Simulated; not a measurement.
Compare A (`C[Si](F)(Cl)Br`) with its isomer B (`F[SiH2]C(Cl)Br`).

Isolated molecules relaxed with PBE0-D4/def2-TZVP; ΔE leaves out vibrations. CCSD(T)/CBS is the MP2 limit (def2-TZVPP, def2-QZVPP) plus CCSD(T) − MP2 in def2-TZVPP, frozen cores. Functionals use def2-TZVPP. B3LYP here is the variant with VWN-RPA as its local correlation; programs differ in this. For Br outer-core shells are correlated without core-valence functions, which leaves a few kJ/mol of doubt a bond. Scalar relativity is left out up to krypton. One conformer a species, not always the lowest.

Question: Which isomer does CCSD(T)/CBS put lower? Give the gap. (Best estimate.)

Answer: the program gave: A, by 352.0 kJ/mol.

Question: Give E(B) − E(A) in kJ/mol with B3LYP, HF/def2-TZVPP, MP2/def2-TZVPP, B2PLYP, CCSD(T)/def2-TZVPP, ωB97M-V, B3LYP-D4. (Estimate.)

Answer: The calculation gave: B3LYP 346.5, HF/def2-TZVPP 365.8, MP2/def2-TZVPP 355.5, B2PLYP 350.3, CCSD(T)/def2-TZVPP 346.5, ωB97M-V 357.0, B3LYP-D4 347.3. None reverses the order clearly.

Largest T1 diagnostic: 0.010.

In def2-TZVPP, CCSD(T) changes the Hartree–Fock value by −19.3 kJ/mol (the triples alone add −4.1 kJ/mol) and MP2 changes it by −10.3 kJ/mol. From PBE to PBE0 (25 % exact exchange), in def2-TZVPP and without D4, E(B) − E(A) moves by +13.4 kJ/mol.

Wall-clock times of runs on species here (8 atoms): PBE0-D4/def2-TZVPP single point (2 runs), 3.9 to 4.3 s each; B97M-V/def2-TZVPP single point, 11 s; PBE0-D4/def2-TZVP relaxation (2 runs), 30 to 42 s each; CCSD(T)/def2-TZVPP single point (2 runs), 3.4 to 3.7 min each. They ran on 4 threads of Arm Neoverse V1 (where recorded). Some hosts were shared with other jobs. The program was a development build.
